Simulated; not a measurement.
A geometry optimisation was started from the structure below. H8O3Si3 (intended: SMILES O[SiH2][Si](O)(O)[SiH3]), all coordinates scaled by 0.85.

```xyz
14

O      0.9510    -1.5841    -1.3200
Si     1.3957    -0.4098    -0.5776
Si    -0.1133     0.6077    -0.0390
O     -0.8423     1.0531    -1.2215
O      0.3259     1.7674     0.7301
Si    -1.2418    -0.4810     1.0310
H      0.5649    -1.2722    -1.9998
H      2.1341     0.2913    -1.3024
H      2.0279    -0.7742     0.4369
H     -1.4779     1.5146    -0.9190
H      0.7349     1.4438     1.3909
H     -0.6111    -0.8601     2.0411
H     -1.6047    -1.4754     0.3667
H     -2.2431     0.1790     1.3826
```
Charge 0, spin multiplicity 1.

Level of theory: PBE0/def2-TZVP, restricted.

After 42 energy evaluations the energy has fallen by 303.2 kcal/mol and the intended bonds are there. The end point (C1): minimum.

Final geometry:
Distances (Å): O1–Si2 1.654, O1–H7 0.960, Si2–Si3 2.353, Si2–H8 1.491, Si2–H9 1.486, Si3–O4 1.663, Si3–O5 1.653, Si3–Si6 2.359, O4–H10 0.959, O5–H11 0.958, Si6–H12 1.488, Si6–H13 1.488, Si6–H14 1.495; angles (°): Si2–O1–H7 114.4, O1–Si2–Si3 107.0, O1–Si2–H8 111.8, O1–Si2–H9 107.5, Si3–Si2–H8 110.1, Si3–Si2–H9 112.5, H8–Si2–H9 107.9, Si2–Si3–O4 99.9, Si2–Si3–O5 108.4, Si2–Si3–Si6 117.7, O4–Si3–O5 113.0, O4–Si3–Si6 108.9, O5–Si3–Si6 108.8, Si3–O4–H10 119.4, Si3–O5–H11 118.8, Si3–Si6–H12 111.2, Si3–Si6–H13 111.2, Si3–Si6–H14 109.8, H12–Si6–H13 108.8, H12–Si6–H14 107.7, H13–Si6–H14 107.9.

Bonds are judged by distance (1.2 times the sum of covalent radii, 1.32 for bridging hydrogen, 1.5 where pieces are held stiffly; atoms across a flat four-ring of two O, N, S or halogen bridges, and doubly bridged s-block atoms, are not joined).
